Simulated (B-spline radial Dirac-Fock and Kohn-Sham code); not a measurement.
**Scattering functions of Au⁶⁰⁺**

System: gold as Au⁶⁰⁺ in the configuration [Ar] 3d1.

Level of theory: configuration-average Dirac-Fock orbitals; a radial B-spline solver. f₀ is the Fourier transform of the spherical electron density, S the Waller-Hartree incoherent function, and s = sin θ/λ. The electron scattering factor follows from the Mott-Bethe formula f_e = 0.023934 Å⁻¹·(Z − f₀)/s².

```tsv
s (Å⁻¹)	f₀	S	f_e (Å)
0	19.000	0.000	–
0.06	18.991	0.010	398.960
0.08	18.984	0.017	224.441
0.09	18.980	0.022	177.349
0.11	18.970	0.032	118.741
0.13	18.958	0.045	85.033
0.16	18.936	0.068	56.155
0.19	18.910	0.096	39.839
0.23	18.868	0.140	27.206
0.27	18.819	0.192	19.758
0.32	18.746	0.269	14.083
0.39	18.625	0.396	9.500
0.46	18.482	0.546	6.845
0.56	18.240	0.796	4.637
0.67	17.926	1.116	3.256
0.8	17.498	1.547	2.300
0.95	16.936	2.100	1.646
1.14	16.139	2.860	1.158
1.36	15.134	3.786	0.826
1.63	13.843	4.927	0.587
1.95	12.325	6.216	0.420
2.34	10.625	7.630	0.299
2.8	8.960	9.047	0.214
```

f₀ starts at the number of electrons, 19, and has fallen to half at s ≈ 2.65 Å⁻¹. The sum of ⟨r²⟩ over the electrons is 0.3394 bohr². For an ion f_e diverges as s goes to zero, because of the net charge.

Values without a named source are computed, but for edge energies of neutral atoms, which are taken from tables.
